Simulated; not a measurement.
Values are calculated unless marked as measured or tabulated.
Problem. Neutral livermorium, 116 electrons, occupied as [Rn] 5f14 6d10 7s2 7p4 (a chosen configuration; the ground configuration is not known). Code: a radial shooting solver on a logarithmic mesh with Libxc functionals. Model: scalar-relativistic Kohn-Sham, PBE, spin-polarised, spherical densities, finite nucleus; open shells are filled with parallel spins first (spin-orbit coupling, left out, can overturn this in heavy ions); Fermi nuclear charge, rms radius 6.12 fm (estimated from 0.836 A^(1/3) + 0.57 fm); hard spherical wall at 3.5 bohr. Some entries of the table are withheld. Estimate them.

| orbital | occ. | eigenvalue (Ry) | <r> (bohr) |
|---|---|---|---|
| 1s up | 1 | -15580.41 | 0.009133 |
| 1s down | 1 | -15580.41 | 0.009133 |
| 2s up | 1 | -3230.199 | 0.03842 |
| 2s down | 1 | -3230.197 | 0.03842 |
| 2p up | 3 | -2359.398 | 0.03966 |
| 2p down | 3 | -2359.396 | 0.03966 |
| 3s up | 1 | -873.2136 | 0.1009 |
| 3s down | 1 | -873.2117 | 0.1009 |
| 3p up | 3 | -642.1350 | 0.1118 |
| 3p down | 3 | -642.1331 | 0.1118 |
| 3d up | 5 | -512.3904 | 0.1037 |
| 3d down | 5 | -512.3886 | 0.1037 |
| 4s up | 1 | -253.8439 | 0.2150 |
| 4s down | 1 | -253.8413 | 0.2150 |
| 4p up | 3 | -179.2155 | 0.2447 |
| 4p down | 3 | -179.2129 | 0.2447 |
| 4d up | 5 | -129.9448 | 0.2530 |
| 4d down | 5 | -129.9421 | 0.2530 |
| 4f up | 7 | -85.61331 | 0.2392 |
| 4f down | 7 | -85.61070 | 0.2392 |
| 5s up | 1 | -67.97631 | 0.4217 |
| 5s down | 1 | -67.97134 | 0.4217 |
| 5p up | 3 | -42.91346 | 0.4929 |
| 5p down | 3 | -42.90899 | 0.4928 |
| 5d up | 5 | -24.71204 | 0.5532 |
| 5d down | 5 | -24.70651 | 0.5531 |
| 6s up | 1 | -13.05962 | 0.8422 |
| 6s down | 1 | -13.04709 | 0.8423 |
| 5f up | 7 | -8.24822 | 0.6408 |
| 5f down | 7 | -8.24068 | 0.6407 |
| 6p up | 3 | -5.99043 | 1.055 |
| 6p down | 3 | -5.97977 | 1.054 |
| 6d up | 5 | -1.07184 | 1.417 |
| 6d down | 5 | -1.03997 | 1.405 |
| 7s up | 1 | -0.78093 | 1.853 |
| 7s down | 1 | -0.69618 | 1.839 |
| 7p up | 3 | (1) | 2.129 |
| 7p down | 1 | (2) | 2.124 |
| 6f up | 0 | 2.10908 | 2.043 |
| 6f down | 0 | 2.20914 | 2.028 |
| 7d up | 0 | 2.62982 | 2.189 |
| 7d down | 0 | 2.73878 | 2.199 |

Solution. 
(1) 7p up eigenvalue (Ry): 0.79061
(2) 7p down eigenvalue (Ry): 0.90935

Time and hardware: the calculation behind this took 0.45 s (wall time) on one thread (processor not recorded).
